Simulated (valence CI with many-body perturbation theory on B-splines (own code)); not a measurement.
## E1 line list for Th75+

Level of theory: valence CI with perturbative core correlation (CI+MBPT): five valence electrons over a frozen Dirac-Fock core [Ne], a basis of 11 s, 11 p, 10 d, 8 f, 5 g, 2 h functions for each j, with the one-electron correlation potential Σ1, the two-electron term Σ2, the three-electron term Σ3, Breit, model QED; selected CI, second order for the rest, scaled by the run's own slope (own B-spline code, finite nucleus).

The last digits are not significant, and no measured levels were compared; by estimate large intervals hold to a few tenths of a per cent, small ones and those within an open d or f shell to about a per cent. Among the levels kept, up to 3300 cm⁻¹ of a level comes from second order outside the variational space, and about a tenth of that is noise between levels of different J, which matters for small intervals.

Lines 1 to 50 of 591 in falling wavelength, among levels below 2787.2 eV, chosen from the strongest by gf and those to the six lowest levels. Wavelengths and rates use the calculated energies. Electric multipoles are in the length gauge, E1 and E2 with the static RPA response of the core. Weak lines are less certain than strong ones. Lines between different terms over intervals too small for the method are left out, as are lines whose strength nearly cancels. The highest levels of a list are the least certain.

Levels are named by their leading jj configuration (3d3/2^4 stands for four electrons in 3d with j = 3/2), which in mixed levels can hold well under half, so a name can repeat and another be missing. Letters in brackets count levels of one name in rising energy.

```csv
λ vac (Å),Upper,Lower,A (s⁻¹),log gf,Branch %
69.13,(3s 3p1/2 3p3/2 3d3/2^2) J=9/2,(3s^2 3p3/2 3d3/2^2) J=7/2,1.11e+10,-1.10,0.4
62.12,(3s 3p1/2^2 3d3/2 3d5/2) J=9/2,(3s^2 3p1/2 3d3/2 3d5/2) J=7/2 [b],2.10e+10,-0.91,2.4
61.61,(3s 3p1/2^2 3p3/2 3d3/2) J=7/2,(3s^2 3p1/2 3p3/2 3d3/2) J=5/2 [b],1.50e+10,-1.16,13.4
58.90,(3s 3p1/2 3p3/2^2 3d3/2) J=9/2,(3s^2 3p3/2^2 3d3/2) J=7/2,2.17e+10,-0.95,0.5
57.21,(3p1/2^2 3p3/2^2 3d3/2) J=7/2,(3s 3p1/2 3p3/2^2 3d3/2) J=5/2 [e],1.69e+10,-1.18,0.2
56.63,(3s 3p1/2 3p3/2 3d3/2^2) J=7/2 [b],(3s^2 3p3/2 3d3/2^2) J=7/2,2.42e+10,-1.03,0.1
55.00,(3s 3p1/2^2 3p3/2 3d5/2) J=9/2,(3s^2 3p1/2 3p3/2 3d5/2) J=9/2,2.05e+10,-1.03,30.0
54.41,(3s 3p1/2^2 3p3/2^2) J=5/2,(3s^2 3p1/2 3p3/2^2) J=5/2,1.81e+10,-1.32,1.0
54.10,(3s 3p1/2^2 3p3/2 3d5/2) J=7/2 [a],(3s^2 3p1/2 3p3/2 3d5/2) J=5/2 [b],2.02e+10,-1.15,1.9
53.62,(3s 3p1/2 3p3/2^2 3d5/2) J=11/2,(3s^2 3p3/2^2 3d5/2) J=9/2,3.69e+10,-0.72,1.6
52.79,(3s 3p1/2 3p3/2^2 3d5/2) J=9/2 [b],(3s^2 3p3/2^2 3d5/2) J=7/2,3.63e+10,-0.82,1.3
52.52,(3s 3p1/2^2 3d5/2^2) J=9/2,(3s^2 3p1/2 3d5/2^2) J=9/2,3.17e+10,-0.88,2.2
52.43,(3s 3p1/2 3p3/2^2 3d5/2) J=7/2 [e],(3s^2 3p3/2^2 3d5/2) J=5/2 [b],3.98e+10,-0.88,0.5
51.73,(3s 3p1/2 3p3/2^3) J=5/2,(3s^2 3p3/2^3) J=3/2,3.29e+10,-1.10,0.5
51.66,(3s 3p1/2^2 3d5/2^2) J=9/2,(3s^2 3p1/2 3d5/2^2) J=7/2,6.14e+10,-0.61,4.3
51.62,(3s 3p1/2^2 3p3/2^2) J=3/2,(3s^2 3p1/2 3p3/2^2) J=1/2,4.36e+07,-4.16,0.0
51.39,(3s 3p1/2^2 3p3/2 3d5/2) J=9/2,(3s^2 3p1/2 3p3/2 3d5/2) J=7/2 [a],4.63e+10,-0.74,67.6
51.31,(3s 3p1/2^2 3p3/2 3d3/2) J=7/2,(3s^2 3p1/2 3p3/2 3d3/2) J=7/2,2.89e+10,-1.04,25.7
51.25,(3s 3p1/2^2 3d3/2^2) J=5/2,(3s^2 3p1/2 3d3/2^2) J=5/2,2.96e+10,-1.16,20.8
51.23,(3s 3p1/2^2 3p3/2 3d5/2) J=5/2 [a],(3s^2 3p1/2 3p3/2 3d5/2) J=5/2 [a],2.96e+10,-1.16,1.7
51.22,(3s 3p1/2^2 3p3/2^2) J=5/2,(3s^2 3p1/2 3p3/2^2) J=3/2,3.02e+10,-1.15,1.7
51.18,(3s 3p1/2^2 3p3/2 3d3/2) J=5/2 [a],(3s^2 3p1/2 3p3/2 3d3/2) J=5/2 [a],2.82e+10,-1.18,27.7
51.13,(3s 3p1/2^2 3d5/2^2) J=5/2,(3s^2 3p1/2 3d5/2^2) J=5/2,4.29e+10,-1.00,2.6
51.05,(3p1/2^2 3p3/2^2 3d3/2) J=7/2,(3s 3p1/2 3p3/2^2 3d3/2) J=7/2 [c],3.03e+10,-1.02,0.3
50.67,(3s 3p1/2^2 3d5/2^2) J=5/2,(3s^2 3p1/2 3d5/2^2) J=3/2,5.21e+10,-0.92,3.2
50.60,(3s 3p1/2^2 3d3/2 3d5/2) J=7/2 [a],(3s^2 3p1/2 3d3/2 3d5/2) J=7/2 [a],3.93e+10,-0.92,5.1
50.32,(3s 3p1/2^2 3p3/2 3d5/2) J=5/2 [a],(3s^2 3p1/2 3p3/2 3d5/2) J=3/2 [a],4.22e+10,-1.02,2.4
50.17,(3s 3p1/2^2 3p3/2^2) J=1/2,(3s^2 3p1/2 3p3/2^2) J=1/2,5.77e+10,-1.36,1.8
50.05,(3s 3p1/2 3p3/2^2 3d3/2) J=5/2 [c],(3s^2 3p3/2^2 3d3/2) J=5/2,2.42e+10,-1.26,0.1
49.74,(3s 3p1/2^2 3d5/2^2) J=1/2,(3s^2 3p1/2 3d5/2^2) J=1/2,9.80e+10,-1.14,5.2
49.66,(3s 3p1/2^2 3d3/2 3d5/2) J=5/2 [a],(3s^2 3p1/2 3d3/2 3d5/2) J=7/2 [a],2.66e+10,-1.23,3.3
49.64,(3p1/2^2 3p3/2^2 3d3/2) J=5/2,(3s 3p1/2 3p3/2^2 3d3/2) J=5/2 [c],2.56e+10,-1.25,0.2
49.63,(3s 3p1/2^2 3p3/2 3d5/2) J=3/2 [b],(3s^2 3p1/2 3p3/2 3d5/2) J=1/2,3.72e+10,-1.26,0.8
49.44,(3s 3p1/2^2 3d3/2 3d5/2) J=9/2,(3s^2 3p1/2 3d3/2 3d5/2) J=9/2,3.92e+10,-0.84,4.4
49.15,(3s 3p1/2 3p3/2^2 3d3/2) J=7/2 [c],(3s^2 3p3/2^2 3d3/2) J=7/2,4.18e+10,-0.92,0.2
49.10,(3s 3p1/2 3p3/2^2 3d5/2) J=7/2 [d],(3s^2 3p3/2^2 3d5/2) J=5/2 [a],3.46e+10,-1.00,0.2
48.97,(3s 3p1/2^2 3d3/2 3d5/2) J=7/2 [a],(3s 3p1/2^2 3p3/2 3d5/2) J=5/2 [b],2.71e+10,-1.11,3.5
48.86,(3s 3p1/2^2 3p3/2 3d5/2) J=3/2 [b],(3s^2 3p1/2 3p3/2 3d5/2) J=3/2 [b],4.84e+10,-1.16,1.1
48.45,(3s 3p1/2^2 3p3/2 3d5/2) J=3/2 [a],(3s^2 3p1/2 3p3/2 3d5/2) J=5/2 [a],5.25e+10,-1.13,3.2
48.04,(3s 3p1/2^2 3d5/2^2) J=3/2,(3s^2 3p1/2 3d5/2^2) J=5/2,7.82e+10,-0.97,4.6
47.70,(3s 3p1/2 3p3/2^2 3d5/2) J=5/2 [e],(3s^2 3p3/2^2 3d5/2) J=5/2 [a],2.71e+10,-1.26,0.3
47.63,(3s 3p1/2^2 3p3/2^2) J=3/2,(3s^2 3p1/2 3p3/2^2) J=5/2,4.46e+10,-1.22,1.4
47.53,(3s 3p1/2^2 3p3/2 3d5/2) J=5/2 [b],(3s^2 3p1/2 3p3/2 3d5/2) J=7/2 [b],4.98e+10,-1.00,1.8
47.40,(3s 3p1/2 3p3/2^2 3d5/2) J=3/2 [e],(3s^2 3p3/2^2 3d5/2) J=5/2 [b],4.73e+10,-1.20,0.4
47.40,(3s 3p1/2^2 3d3/2 3d5/2) J=7/2 [b],(3s^2 3p1/2 3d3/2 3d5/2) J=9/2,7.09e+10,-0.72,8.0
47.40,(3s 3p1/2 3p3/2^2 3d5/2) J=5/2 [f],(3s^2 3p3/2^2 3d5/2) J=5/2 [b],3.79e+10,-1.12,0.2
47.35,(3s 3p1/2^2 3d3/2^2) J=3/2,(3s 3p1/2^2 3p3/2 3d3/2) J=5/2 [b],6.95e+10,-1.03,52.4
47.28,(3s^2 3p1/2 3p3/2 3d3/2) J=1/2 [a],(3s^2 3p1/2 3p3/2^2) J=1/2,1.25e+10,-2.08,37.9
47.27,(3s 3p1/2^2 3d5/2^2) J=7/2,(3s^2 3p1/2 3d5/2^2) J=9/2,7.56e+10,-0.69,5.1
47.21,(3s 3p1/2 3p3/2^2 3d5/2) J=7/2 [b],(3s^2 3p3/2^2 3d5/2) J=7/2,3.27e+10,-1.06,0.7
```

Problem. How does gf follow from A for the line at 47.28 Å?

Solution. gf = 1.4992 × (2J+1)_upper × A / σ², with σ = 2115270 cm⁻¹ and 2J+1 = 2: gf = 0.00834.

Timing: the run behind this took 2.8 min of wall time on one thread of Arm Neoverse V1. The host was shared with other jobs.
